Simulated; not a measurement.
The numbers below are computed, except where a source is named.
Cu2+, configuration [Ar] 3d9. Level of theory: non-relativistic Kohn-Sham, PBE, spin-polarised, spherical densities, point nucleus; open shells are filled with parallel spins first (a radial shooting solver on a logarithmic mesh with Libxc functionals).

Local quantities along the radius. ELF = 1/(1 + alpha^2) is the electron localisation function; alpha = (tau - tau_W)/tau_unif compares the Pauli kinetic energy density with that of the uniform gas (summed over spins); s = |grad rho|/(2 (3 pi^2)^(1/3) rho^(4/3)) is the reduced gradient; 4 pi r^2 rho is in e/bohr.

r (bohr)	ELF	alpha	s	4 pi r^2 rho
0.004042	1.000	0.01817	0.3971	2.701
0.005138	1.000	0.01980	0.4054	4.096
0.006531	1.000	0.02209	0.4162	6.106
0.00837	0.999	0.02552	0.4307	9.014
0.01064	0.999	0.03053	0.4492	12.78
0.01353	0.999	0.03836	0.4736	17.48
0.0172	0.997	0.05130	0.5057	22.88
0.02204	0.994	0.07519	0.5497	28.49
0.02801	0.986	0.1199	0.6053	32.86
0.03561	0.956	0.2134	0.6738	34.94
0.04527	0.850	0.4206	0.7437	34.01
0.05801	0.567	0.8744	0.7670	30.74
0.07375	0.318	1.464	0.6472	28.04
0.09375	0.311	1.489	0.4111	28.96
0.1192	0.528	0.9464	0.2924	34.07
0.1527	0.754	0.5716	0.3505	39.39
0.1942	0.807	0.4895	0.4964	38.31
0.2468	0.655	0.7263	0.6719	29.76
0.3138	0.279	1.607	0.6822	20.39
0.4021	0.246	1.750	0.3154	17.90
0.5111	0.578	0.8540	0.2260	21.20
0.6498	0.761	0.5605	0.3687	22.18
0.826	0.750	0.5775	0.5630	17.36
1.059	0.594	0.8276	0.8157	10.00
1.346	0.330	1.425	1.142	4.637
1.711	0.128	2.614	1.610	1.809
2.175	0.041	4.864	2.426	0.5976
2.787	0.009	10.44	4.276	0.1461
3.543	0.001	28.78	8.894	0.02468

On this mesh the ELF has minima near r = 0.083, 0.36 bohr, which separate the shells, and maxima near 0.19 (0.81), 0.73 (0.77).

Timing: the calculation behind this took 0.18 s (wall time) on one thread (processor not recorded).
